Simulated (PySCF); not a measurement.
Work out the structure from these simulated measurements.

Formula: C8H9Cl.

| Property | Result |
| --- | --- |
| 1H NMR | chemical shifts (computed TMS as zero) by class: 7.16 (1 H), 6.68 (1 H), 5.92 (1 H), 5.64 (1 H), 5.57 (1 H), 2.76 (2 H), 2.74 (2 H) ppm [GIAO PBE0/pcSseg-1] |
| Dipole | 1.89 D [PBE0/pcSseg-1] |
| NMR, other nuclei | isotropic shieldings of nuclei other than C and H, by class: 740 (1 Cl) ppm [GIAO PBE0/pcSseg-1] |
| 13C NMR | chemical shifts (computed TMS as zero) by class: 146.9 (1 C), 145.0 (1 C), 141.1 (1 C), 136.3 (1 C), 126.5 (1 C), 123.7 (1 C), 27.0 (1 C), 26.2 (1 C) ppm [GIAO PBE0/pcSseg-1] |
| Rotational structure | rotational constants A, B, C: 1.697, 0.949, 0.614 GHz [GFN2-xTB] |

Gas-phase values; electronic properties from PySCF, density fitting. Levels stand in brackets. The structure is a single GFN2-xTB conformer in the gas phase; no vibrational or solvent corrections. Each NMR value is the plain mean over a class of atoms that symmetry, rotation or inversion makes alike.

Question: What is the compound? Reason from the data.

Answer: Numbering: `[CH2:1]=[CH:2]/[CH:3]=[C:4]1\[CH2:5][CH2:6]\[C:7]1=[CH:8]\[Cl:9]`. Its formula, C8H9Cl, gives 4 degrees of unsaturation: 1 ring and 3 π bonds in the structure found. 8 carbons fall into 8 classes; from least to most shielded: fully substituted alkene carbon [C7] (146.9 ppm), fully substituted alkene carbon [C4] (145.0 ppm), alkene CH carbon [C2] (141.1 ppm), alkene CH carbon [C3] (136.3 ppm), terminal =CH2 carbon [C1] (126.5 ppm), vinylic C–Cl carbon [C8] (123.7 ppm), allylic carbon [C6] (27.0 ppm), allylic carbon [C5] (26.2 ppm). Hydrogen classes from least to most shielded: 1 H on an alkene CH carbon, C3 (7.16 ppm), 1 H on an alkene CH carbon, C2 (6.68 ppm), 1 H on a vinylic C–Cl carbon, C8 (5.92 ppm), 1 H on a terminal =CH2 carbon, C1 (5.64 ppm), 1 H on a terminal =CH2 carbon, C1 (5.57 ppm), 2 H on an allylic carbon, C5 (2.76 ppm), 2 H on an allylic carbon, C6 (2.74 ppm). The other shieldings belong to: 740 ppm, vinyl chlorine [Cl9]. The optimised geometry has point group Cs and is an asymmetric top. Structure: `C=C/C=C1\CC\C1=C\Cl`. Computed isomers that give other values at the same levels: `C#C[C@]1(CCl)C=CCC1` (13C chemical shifts (computed TMS as zero) by class: 142.8 (1 C), 141.3 (1 C), 93.0 (1 C), 78.2 (1 C), 57.1 (1 C), 52.9 (1 C), 37.7 (1 C), 35.5 (1 C) ppm); `ClCC1=CC2(C=C1)CC2` (13C chemical shifts (computed TMS as zero) by class: 149.2 (1 C), 148.9 (1 C), 146.9 (1 C), 138.5 (1 C), 47.4 (1 C), 41.4 (1 C), 16.0 (2 C) ppm); `CCc1cccc(Cl)c1` (13C chemical shifts (computed TMS as zero) by class: 153.4 (1 C), 146.1 (1 C), 135.4 (1 C), 134.2 (1 C), 131.8 (1 C), 131.1 (1 C), 34.9 (1 C), 22.3 (1 C) ppm). The assignments are read from this structure; whether some other isomer fits the data as well wasn't checked.

Shape of the structure used: `[CH2:1]=[CH:2]/[CH:3]=[C:4]1\[CH2:5][CH2:6]\[C:7]1=[CH:8]\[Cl:9]`: C1–C2–C3–C4 180°.

Run times: 4 timed runs behind this (PBE0/pcSseg-1 NMR shielding; inputs of 18 atoms) needed 31 to 56 s of wall time each, on one thread (processor not recorded).
